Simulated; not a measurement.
## Nudged elastic band run: BH$_{7}$O$_{2}$Si$_{2}$

Input:

```yaml
crystal:
  periodic: [false, false, false]
  atoms:
    - { symbol: O, position_ang: [0.107305, 2.567379, 1.946385] }
    - { symbol: B, position_ang: [0.25825, 1.453331, 1.158903] }
    - { symbol: O, position_ang: [-0.830113, 0.926633, 0.501889] }
    - { symbol: Si, position_ang: [-1.090171, -0.426395, -0.559852] }
    - { symbol: Si, position_ang: [0.898931, -1.621632, -1.008503] }
    - { symbol: H, position_ang: [-0.788611, 2.94222, 2.004362] }
    - { symbol: H, position_ang: [1.351418, 0.982244, 1.077431] }
    - { symbol: H, position_ang: [-2.105952, -1.309302, 0.102142] }
    - { symbol: H, position_ang: [-1.679167, 0.12378, -1.824507] }
    - { symbol: H, position_ang: [1.912706, -0.750934, -1.686711] }
    - { symbol: H, position_ang: [1.490329, -2.183041, 0.248519] }
    - { symbol: H, position_ang: [0.552175, -2.759683, -1.926058] }
basis:
  gaussian: { orbitals: "6-31G" }
hamiltonian:
  xc: r2scanh
neb:
  order_check: false
  images: 9
  f_tol: 0.05
  max_iterations: 32
  final_atoms:
    - { symbol: O, position_ang: [-0.49078874, 2.41586446, 1.11824692] }
    - { symbol: B, position_ang: [-0.12954453, 1.08488645, 0.99968201] }
    - { symbol: O, position_ang: [0.85047257, 0.622679, 1.84652223] }
    - { symbol: Si, position_ang: [-0.90765302, -0.238978, -0.32573268] }
    - { symbol: Si, position_ang: [0.77979529, -1.60700742, -1.23351452] }
    - { symbol: H, position_ang: [-1.17213775, 2.77441869, 0.53202274] }
    - { symbol: H, position_ang: [1.2216241, 1.25968868, 2.48399526] }
    - { symbol: H, position_ang: [-1.92956179, -1.1146466, 0.35138019] }
    - { symbol: H, position_ang: [-1.63933555, 0.48158185, -1.43292287] }
    - { symbol: H, position_ang: [1.84046954, -0.76640454, -1.88586844] }
    - { symbol: H, position_ang: [1.42386991, -2.42039161, -0.15049015] }
    - { symbol: H, position_ang: [0.22988997, -2.54709096, -2.26932067] }
  initial_path:
    images:
      - { positions_ang: [[0.107305, 2.567379, 1.946385], [0.25825, 1.453331, 1.158903], [-0.830113, 0.926633, 0.501889], [-1.090171, -0.426395, -0.559852], [0.898931, -1.621632, -1.008503], [-0.788611, 2.94222, 2.004362], [1.351418, 0.982244, 1.077431], [-2.105952, -1.309302, 0.102142], [-1.679167, 0.12378, -1.824507], [1.912706, -0.750934, -1.686711], [1.490329, -2.183041, 0.248519], [0.552175, -2.759683, -1.926058]] }
      - { positions_ang: [[0.02472094, 2.59098725, 1.79237186], [0.27639989, 1.45220385, 1.15359246], [-0.74175823, 0.78280322, 0.6885072], [-1.03275237, -0.4270885, -0.46229423], [0.88418464, -1.59282589, -1.028429], [-0.76417468, 2.9306194, 1.65012922], [1.23806511, 0.88260991, 1.2290635], [-2.06351577, -1.33095125, 0.11765788], [-1.62901643, 0.22363563, -1.63845174], [1.90890435, -0.69858462, -1.61692059], [1.45975577, -2.253556, 0.15823906], [0.51628677, -2.61525301, -2.00946562]] }
      - { positions_ang: [[-0.05786312, 2.6145955, 1.63835873], [0.29454978, 1.45107669, 1.14828192], [-0.65340345, 0.63897345, 0.87512539], [-0.97533374, -0.42778199, -0.36473647], [0.86943828, -1.56401978, -1.048355], [-0.73973835, 2.91901879, 1.29589644], [1.12471222, 0.78297582, 1.38069599], [-2.02107954, -1.35260049, 0.13317377], [-1.57886586, 0.32349127, -1.45239647], [1.9051027, -0.64623523, -1.54713018], [1.42918254, -2.32407099, 0.06795911], [0.48039853, -2.47082303, -2.09287324]] }
      - { positions_ang: [[-0.14044718, 2.63820375, 1.48434559], [0.31269967, 1.44994954, 1.14297138], [-0.56504868, 0.49514367, 1.06174359], [-0.91791511, -0.42847549, -0.2671787], [0.85469193, -1.53521367, -1.068281], [-0.71530203, 2.90741819, 0.94166366], [1.01135933, 0.68334173, 1.53232849], [-1.97864331, -1.37424974, 0.14868965], [-1.52871528, 0.4233469, -1.26634121], [1.90130105, -0.59388585, -1.47733977], [1.39860932, -2.39458599, -0.02232083], [0.4445103, -2.32639304, -2.17628086]] }
      - { positions_ang: [[-0.22303124, 2.661812, 1.33033246], [0.33084956, 1.44882238, 1.13766085], [-0.4766939, 0.35131389, 1.24836179], [-0.86049648, -0.42916898, -0.16962093], [0.83994557, -1.50640756, -1.088207], [-0.69086571, 2.89581759, 0.58743088], [0.89800644, 0.58370764, 1.68396099], [-1.93620708, -1.39589898, 0.16420553], [-1.47856471, 0.52320253, -1.08028594], [1.8974994, -0.54153647, -1.40754936], [1.36803609, -2.46510099, -0.11260077], [0.40862206, -2.18196306, -2.25968848]] }
      - { positions_ang: [[-0.3056153, 2.68542025, 1.17631932], [0.34899946, 1.44769523, 1.13235031], [-0.38833913, 0.20748411, 1.43497999], [-0.80307785, -0.42986248, -0.07206316], [0.82519921, -1.47760146, -1.108133], [-0.66642938, 2.88421698, 0.2331981], [0.78465354, 0.48407356, 1.83559349], [-1.89377085, -1.41754823, 0.17972141], [-1.42841414, 0.62305817, -0.89423068], [1.89369775, -0.48918709, -1.33775895], [1.33746286, -2.53561598, -0.20288071], [0.37273383, -2.03753307, -2.34309611]] }
      - { positions_ang: [[-0.34264999, 2.63150909, 1.16470484], [0.25329066, 1.37513347, 1.10581665], [-0.14057679, 0.29052309, 1.51728843], [-0.82399288, -0.39168558, -0.12279707], [0.81611843, -1.50348265, -1.1332093], [-0.76757106, 2.86225732, 0.29296303], [0.87204765, 0.63919658, 1.96527384], [-1.90092904, -1.3569679, 0.21405317], [-1.47059842, 0.5947629, -1.00196912], [1.88305211, -0.54463058, -1.44738085], [1.35474427, -2.51257111, -0.1924026], [0.34416506, -2.13944465, -2.32834102]] }
      - { positions_ang: [[-0.37968468, 2.57759793, 1.15309036], [0.15758186, 1.30257172, 1.07928299], [0.10718555, 0.37356207, 1.59959688], [-0.84490792, -0.35350869, -0.17353097], [0.80703764, -1.52936384, -1.15828561], [-0.86871273, 2.84029767, 0.35272795], [0.95944177, 0.7943196, 2.09495419], [-1.90808723, -1.29638758, 0.24838492], [-1.5127827, 0.56646764, -1.10970756], [1.87240646, -0.60007407, -1.55700275], [1.37202568, -2.48952623, -0.18192449], [0.31559628, -2.24135623, -2.31358593]] }
      - { positions_ang: [[-0.41671936, 2.52368678, 1.14147588], [0.06187306, 1.23000996, 1.05274933], [0.35494789, 0.45660105, 1.68190533], [-0.86582295, -0.31533179, -0.22426488], [0.79795686, -1.55524503, -1.18336191], [-0.9698544, 2.81833801, 0.41249288], [1.04683588, 0.94944263, 2.22463455], [-1.91524541, -1.23580725, 0.28271668], [-1.55496698, 0.53817237, -1.21744599], [1.86176082, -0.65551756, -1.66662465], [1.38930709, -2.46648136, -0.17144637], [0.28702751, -2.3432678, -2.29883084]] }
      - { positions_ang: [[-0.45375405, 2.46977562, 1.1298614], [-0.03383573, 1.15744821, 1.02621567], [0.60271023, 0.53964002, 1.76421378], [-0.88673799, -0.2771549, -0.27499878], [0.78887607, -1.58112623, -1.20843821], [-1.07099607, 2.79637835, 0.47225781], [1.13422999, 1.10456565, 2.3543149], [-1.9224036, -1.17522693, 0.31704843], [-1.59715127, 0.50987711, -1.32518443], [1.85111518, -0.71096105, -1.77624655], [1.4065885, -2.44343648, -0.16096826], [0.25845874, -2.44517938, -2.28407576]] }
      - { positions_ang: [[-0.49078874, 2.41586446, 1.11824692], [-0.12954453, 1.08488645, 0.99968201], [0.85047257, 0.622679, 1.84652223], [-0.90765302, -0.238978, -0.32573268], [0.77979529, -1.60700742, -1.23351452], [-1.17213775, 2.77441869, 0.53202274], [1.2216241, 1.25968868, 2.48399526], [-1.92956179, -1.1146466, 0.35138019], [-1.63933555, 0.48158185, -1.43292287], [1.84046954, -0.76640454, -1.88586844], [1.42386991, -2.42039161, -0.15049015], [0.22988997, -2.54709096, -2.26932067]] }
```

Launched with:

```bash
$ dft run input.yaml --threads 1 --pin off --max-ram 2048MiB --backend cpu --events-out ev --progress --plain --runs-dir out
```

Output, in part (warnings, iteration lines):

```
NEB end point (image 0): max|allowed force component| = 1.180e-2 eV/Å (the criterion of neb.relax_end_points is 1.000e-2)
NEB end point (image 10): max|allowed force component| = 5.326e-3 eV/Å (the criterion of neb.relax_end_points is 1.000e-2)
NEB iter   1: max|band force component| = 2.615e1 eV/Å  barrier→ = 9.8725 eV  barrier← = 9.3149 eV  Δτ_max = 0.2000 Å  (266 SCF iters)
NEB iter   2: max|band force component| = 5.084e0 eV/Å  barrier→ = 5.9883 eV  barrier← = 5.4307 eV  Δτ_max = 0.2000 Å  (293 SCF iters)
NEB iter   3: max|band force component| = 3.493e0 eV/Å  barrier→ = 4.7229 eV  barrier← = 4.1653 eV  Δτ_max = 0.1987 Å  (270 SCF iters)
NEB iter   4: max|band force component| = 3.267e0 eV/Å  barrier→ = 3.6401 eV  barrier← = 3.0825 eV  Δτ_max = 0.1970 Å  (256 SCF iters)
NEB iter   5: max|band force component| = 2.249e0 eV/Å  barrier→ = 3.4159 eV  barrier← = 2.8583 eV  Δτ_max = 0.2000 Å  (253 SCF iters)
NEB iter   6: max|band force component| = 1.270e0 eV/Å  barrier→ = 3.1182 eV  barrier← = 2.5606 eV  Δτ_max = 0.2000 Å  (248 SCF iters)
NEB iter   7: max|band force component| = 1.430e0 eV/Å  barrier→ = 2.7100 eV  barrier← = 2.1524 eV  Δτ_max = 0.1004 Å  (246 SCF iters)
NEB iter   8: max|band force component| = 9.476e-1 eV/Å  barrier→ = 2.3899 eV  barrier← = 1.8322 eV  Δτ_max = 0.1004 Å  (247 SCF iters)
NEB iter   9: max|band force component| = 5.483e-1 eV/Å  barrier→ = 2.0934 eV  barrier← = 1.5358 eV  Δτ_max = 0.1000 Å  (250 SCF iters)
NEB iter  10: max|band force component| = 5.026e0 eV/Å  barrier→ = 1.9677 eV  barrier← = 1.4101 eV  CI = image 7  Δτ_max = 0.1002 Å  (253 SCF iters)
NEB iter  11: max|band force component| = 4.967e0 eV/Å  barrier→ = 2.3715 eV  barrier← = 1.8139 eV  CI = image 7  Δτ_max = 0.2000 Å  (251 SCF iters)
NEB iter  12: max|band force component| = 5.558e0 eV/Å  barrier→ = 3.5657 eV  barrier← = 3.0081 eV  CI = image 7  Δτ_max = 0.1984 Å  (249 SCF iters)
NEB iter  13: max|band force component| = 5.917e0 eV/Å  barrier→ = 4.5155 eV  barrier← = 3.9579 eV  CI = image 7  Δτ_max = 0.1998 Å  (247 SCF iters)
NEB iter  14: max|band force component| = 5.222e0 eV/Å  barrier→ = 5.1679 eV  barrier← = 4.6103 eV  CI = image 7  Δτ_max = 0.2000 Å  (255 SCF iters)
NEB iter  15: max|band force component| = 3.587e0 eV/Å  barrier→ = 5.9260 eV  barrier← = 5.3684 eV  CI = image 7  Δτ_max = 0.2000 Å  (258 SCF iters)
NEB iter  16: max|band force component| = 1.490e0 eV/Å  barrier→ = 6.1113 eV  barrier← = 5.5537 eV  CI = image 7  Δτ_max = 0.1989 Å  (256 SCF iters)
NEB iter  17: max|band force component| = 9.304e-1 eV/Å  barrier→ = 6.0398 eV  barrier← = 5.4822 eV  CI = image 7  Δτ_max = 0.1820 Å  (258 SCF iters)
NEB iter  18: max|band force component| = 9.042e-1 eV/Å  barrier→ = 5.9858 eV  barrier← = 5.4282 eV  CI = image 7  Δτ_max = 0.1999 Å  (245 SCF iters)
NEB iter  19: max|band force component| = 5.905e-1 eV/Å  barrier→ = 5.9014 eV  barrier← = 5.3437 eV  CI = image 7  Δτ_max = 0.1981 Å  (246 SCF iters)
NEB iter  20: max|band force component| = 1.488e0 eV/Å  barrier→ = 5.8491 eV  barrier← = 5.2915 eV  CI = image 7  Δτ_max = 0.1001 Å  (246 SCF iters)
NEB iter  21: max|band force component| = 5.551e-1 eV/Å  barrier→ = 5.8272 eV  barrier← = 5.2696 eV  CI = image 7  Δτ_max = 0.1764 Å  (247 SCF iters)
NEB iter  22: max|band force component| = 4.385e-1 eV/Å  barrier→ = 5.7822 eV  barrier← = 5.2246 eV  CI = image 7  Δτ_max = 0.2000 Å  (248 SCF iters)
NEB iter  23: max|band force component| = 9.183e-1 eV/Å  barrier→ = 5.6785 eV  barrier← = 5.1209 eV  CI = image 7  Δτ_max = 0.1009 Å  (247 SCF iters)
NEB iter  24: max|band force component| = 1.158e0 eV/Å  barrier→ = 5.5707 eV  barrier← = 5.0131 eV  CI = image 7  Δτ_max = 0.2000 Å  (249 SCF iters)
NEB iter  25: max|band force component| = 9.053e-1 eV/Å  barrier→ = 5.2947 eV  barrier← = 4.7371 eV  CI = image 7  Δτ_max = 0.0987 Å  (254 SCF iters)
NEB iter  26: max|band force component| = 8.689e-1 eV/Å  barrier→ = 5.2148 eV  barrier← = 4.6572 eV  CI = image 7  Δτ_max = 0.0994 Å  (226 SCF iters)
NEB iter  27: max|band force component| = 8.683e-1 eV/Å  barrier→ = 5.1880 eV  barrier← = 4.6304 eV  CI = image 7  Δτ_max = 0.0988 Å  (238 SCF iters)
NEB iter  28: max|band force component| = 8.363e-1 eV/Å  barrier→ = 5.1335 eV  barrier← = 4.5759 eV  CI = image 7  Δτ_max = 0.1983 Å  (241 SCF iters)
NEB iter  29: max|band force component| = 1.096e0 eV/Å  barrier→ = 4.9962 eV  barrier← = 4.4386 eV  CI = image 7  Δτ_max = 0.1980 Å  (257 SCF iters)
NEB iter  30: max|band force component| = 1.497e0 eV/Å  barrier→ = 4.9789 eV  barrier← = 4.4213 eV  CI = image 7  Δτ_max = 0.1957 Å  (252 SCF iters)
NEB iter  31: max|band force component| = 2.271e0 eV/Å  barrier→ = 5.0015 eV  barrier← = 4.4439 eV  CI = image 7  Δτ_max = 0.1993 Å  (258 SCF iters)
NEB iter  32: max|band force component| = 2.957e0 eV/Å  barrier→ = 4.7820 eV  barrier← = 4.2244 eV  CI = image 7  Δτ_max = 0.2000 Å  (261 SCF iters)
Error: NEB band did not converge after 32 iterations: max|band force component| = 2.96e0 eV/Å (threshold 5.0e-2); raise `neb.max_iterations` in a new run, which can start from the last band evaluated (`neb.initial_path`, with `crystal.atoms` and `neb.final_atoms` set to its first and last images), …
```

The run ended unconverged. The band didn't meet its force threshold, so its energies are provisional: the largest band force was still 2.96 eV/Å, and over the last iterations the top moved between 4.78 and 5.00 eV. Neighbouring images lie up to 1.8 Å apart, so the band is torn or far too coarse. The orbitals stay closed-shell, which can raise the energy where a bond breaks towards radicals; this wasn't checked here. Limits of this set-up: no polarisation functions.

Final band (atoms are numbered from 1 in the order of the input):

| image | path coordinate (Å) | energy (eV) | B2–H7 (Å) | O3–Si4 (Å) | B2–Si4 (Å) |
| --- | --- | --- | --- | --- | --- |
| 0 | 0.00 | 0.00 | 1.19 | 1.74 | 2.88 |
| 1 | 1.28 | 0.02 | 1.19 | 1.74 | 2.88 |
| 2 | 2.55 | 0.03 | 1.19 | 1.74 | 2.89 |
| 3 | 3.84 | 0.19 | 1.19 | 1.72 | 2.99 |
| 4 | 5.13 | 0.19 | 1.19 | 1.71 | 3.01 |
| 5 | 6.41 | 0.22 | 1.19 | 1.73 | 2.94 |
| 6 | 7.70 | 3.70 | 1.30 | 2.44 | 3.17 |
| 7 | 9.03 | 4.78 | 1.93 | 3.78 | 3.40 |
| 8 | 10.81 | 0.60 | 2.01 | 2.97 | 2.04 |
| 9 | 12.59 | 0.58 | 2.01 | 2.94 | 2.03 |
| 10 | 14.37 | 0.56 | 2.01 | 2.92 | 2.03 |

Time of the run: 32 min on 1 thread of Arm Neoverse V1, on a shared host, peak memory 0.18 GiB.
